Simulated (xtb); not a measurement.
The xtb input:
```
$ xtb mol.xyz --gfn 0 --alpb chcl3 --json

# file mol.xyz
3

C     -1.02555045     0.51141695     0.04925011
Cl     0.46670147    -0.16319083    -0.01323040
H     -1.78062225    -0.29425759    -0.07058381
```

Q: Estimate the total energy that GFN0-xTB with ALPB(chcl3) (xtb) returns for this input.

A: -6.855651 Ha. The solvation free energy reported for this run is zero, so the total shouldn't be read as showing an effect of the solvent.

Q: What is the computed partial charges in atom order (GFN0-xTB with ALPB(chcl3))?

A: C1 -0.06, Cl2 -0.13, H3 0.19

Q: What HOMO-LUMO gap does GFN0-xTB with ALPB(chcl3) give?

A: 1.42 eV
